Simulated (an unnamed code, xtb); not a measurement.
One start, two levels: C2H6OSi2 (intended: SMILES C1=C[SiH2][SiH2]O1), flat 2D drawing with 0.05 A of noise.

```xyz
11

C      0.7880     1.0602    -1.3643
C     -0.7814     1.0120    -0.6421
Si    -0.7815    -0.1883     0.4911
Si     0.7615    -0.9175     0.4726
O      1.6156    -0.1036    -0.6449
H      1.1881     1.7555    -2.1018
H     -1.4285     1.7067    -0.9321
H     -1.1464    -1.0910     1.5441
H     -2.1986     0.2706     0.7677
H      1.9381    -1.7522     0.8301
H      0.0453    -1.7524     1.5796
```
Charge 0, spin multiplicity 1.

With GFN2-xTB in xtb 6.7.1 the first stationary point (minimum) lies 2230.8 kJ/mol below the start; the intended bonds are there; point group Cs.

**Question.** What does PBE0/def2-TZVP, restricted as run in the unnamed code give from the same start?

**Answer.** A different structure: the first stationary point (minimum of the loosely bound pieces) lies 1239.2 kJ/mol below the start; it ends as a complex of C2H4OSi2 + H2 (closest contact H8···H10 3.0 Å), SMILES [H][H].c1c[siH][siH]o1; point group C1.
Bond lengths (Å): C1–C2 1.359, C1–O5 1.331, C1–H6 1.087, C2–Si3 1.821, C2–H7 1.083, Si3–Si4 2.225, Si3–H9 1.485, Si4–O5 1.708, Si4–H10 1.487, H8–H11 0.748; angles (°): C2–C1–O5 122.2, C2–C1–H6 124.5, O5–C1–H6 113.3, C1–C2–Si3 113.1, C1–C2–H7 118.7, Si3–C2–H7 128.1, C2–Si3–Si4 90.7, C2–Si3–H9 117.0, Si4–Si3–H9 132.5, Si3–Si4–O5 91.5, Si3–Si4–H10 126.2, O5–Si4–H10 104.1, C1–O5–Si4 117.9; closest contact between the pieces: H8···H10 3.02. PBE0: Another start of this set ends 215.2 kJ/mol lower at this level (the intended structure, SMILES C1=C[SiH2][SiH2]O1; Cs).
PBE0: Distances between the pieces and their soft modes are only loosely converged. Bonds are judged by distance (1.2 times the sum of covalent radii, 1.32 for bridging hydrogen, 1.5 where pieces are held stiffly; atoms across a flat four-ring of two O, N, S or halogen bridges, and doubly bridged s-block atoms, are not joined).
